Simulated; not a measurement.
Values are calculated unless marked as measured or tabulated.
Effect of the nuclear size on the einsteinium ion Es+, [Rn] 5f11 7s1. Level of theory: Dirac Kohn-Sham, relativistic LDA (MacDonald-Vosko exchange, VWN5 correlation), spin-unpolarised, spherical densities, finite nucleus; open shells fill j = l - 1/2 first; Fermi nuclear charge, rms radius 5.85 fm (a radial shooting solver on a logarithmic mesh with Libxc functionals). The rms radius is varied about that value; shifts are against it.

rms radius (fm),total energy shift (eV),density at nucleus (e/bohr^3),1s1/2 shift (meV),2s1/2 shift (meV),5p1/2 shift (meV),6s1/2 shift (meV),6p1/2 shift (meV),7s1/2 shift (meV),7p1/2 (empty) shift (meV)
5.0256,-187,1.217e+07,-70200,-12800,-19.5,-44.4,-1.71,-3.89,0.624
5.6574,-44.6,1.124e+07,-16700,-3050,-4.67,-10.6,-0.409,-0.927,0.149
5.8505,0,1.099e+07,0.000,0.000,0.000,0.000,0.000,0.000,0.000
6.0845,54.7,1.07e+07,20500,3740,5.75,13.0,0.504,1.14,-0.182
6.4941,152,1.024e+07,57100,10400,16.0,36.1,1.41,3.16,-0.506

Slopes of the eigenvalues against <r^2> in GHz/fm^2, as finite differences over the two radii next to the reference (eigenvalue slopes, not the field-shift constants of lines): 1s1/2 1800000, 2s1/2 327000, 5p1/2 502, 6s1/2 1140, 6p1/2 44.0, 7s1/2 99.5, 7p1/2 (empty) -15.9.

Time and hardware: 5 timed runs behind this took 0.25 s of wall time each, on one thread (processor not recorded).
